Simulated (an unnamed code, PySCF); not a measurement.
Energy difference R1 → P1, each structure at its B3LYP-D3(BJ)/def2-TZVP stationary point, reached from a drawn start; harmonic modes at that level show minima.
R1, BFH6OSn (SMILES B[O][SnH3].F) (charge 0, multiplicity 1):
```xyz
10

O      0.521     0.056    -0.087
Sn    -1.473    -0.161     0.244
H     -1.639    -1.809     0.617
H     -2.176     0.312    -1.229
H     -1.792     0.891     1.545
B      1.383     0.851     0.574
H      0.999     1.542     1.478
H      2.529     0.845     0.234
H      0.865    -0.946    -1.336
F      0.784    -1.581    -2.040
```
P1, BFH6OSn (SMILES BO.[F][SnH3]) (charge 0, multiplicity 1):
```xyz
10

Sn    -1.089    -0.920    -1.036
H     -1.226    -2.182    -2.180
H     -1.193     0.633    -1.715
H     -2.033    -1.184     0.355
F      0.767    -1.122    -0.444
B      1.271     0.993     0.714
H      1.465     1.509    -0.341
H      2.147     0.536     1.382
O     -0.004     1.070     1.198
H     -0.104     0.668     2.067
```

P less R. No zero-point or thermal terms; no spin–orbit coupling. One arrangement of each flexible species, with no search for the lowest. No counterpoise correction.

Frozen-core correlation throughout. In cc and def2 sets filled d and f shells under p-block atoms count as core. CBS: X⁻³ extrapolation of the correlation energy, Hartree–Fock from the larger set.

Programs: unnamed code (Gaussian orbitals); PySCF for the D3/D4 terms. No computed number here is a measurement. Elements past Kr take the def2 small-core potentials, without spin–orbit coupling.

PBE/def2-TZVPPD gives -9.1 kJ/mol for the reaction energy.

Task: Where do these levels fall relative to PBE: PBE-D3(BJ)/def2-TZVPPD, r2SCAN/def2-TZVPPD, B3LYP/def2-TZVPPD, wB97M-V/def2-TZVPPD, B2PLYP/def2-TZVPPD, MP2/CBS(def2-TZVPPD, def2-QZVPPD), MP2/CBS(def2-TZVPPD, def2-QZVPPD) + ΔCCSD(T)/def2-TZVPPD.

Result: PBE-D3(BJ)/def2-TZVPPD 0.1; r2SCAN/def2-TZVPPD -7.2; B3LYP/def2-TZVPPD -1.9; wB97M-V/def2-TZVPPD -6.7; B2PLYP/def2-TZVPPD -2.6; MP2/CBS(def2-TZVPPD, def2-QZVPPD) -2.4; MP2/CBS(def2-TZVPPD, def2-QZVPPD) + ΔCCSD(T)/def2-TZVPPD -5.1 kJ/mol. 1 of 7 lie above PBE; the widest gap is to r2SCAN/def2-TZVPPD.

The unnamed code is a first-principles code.
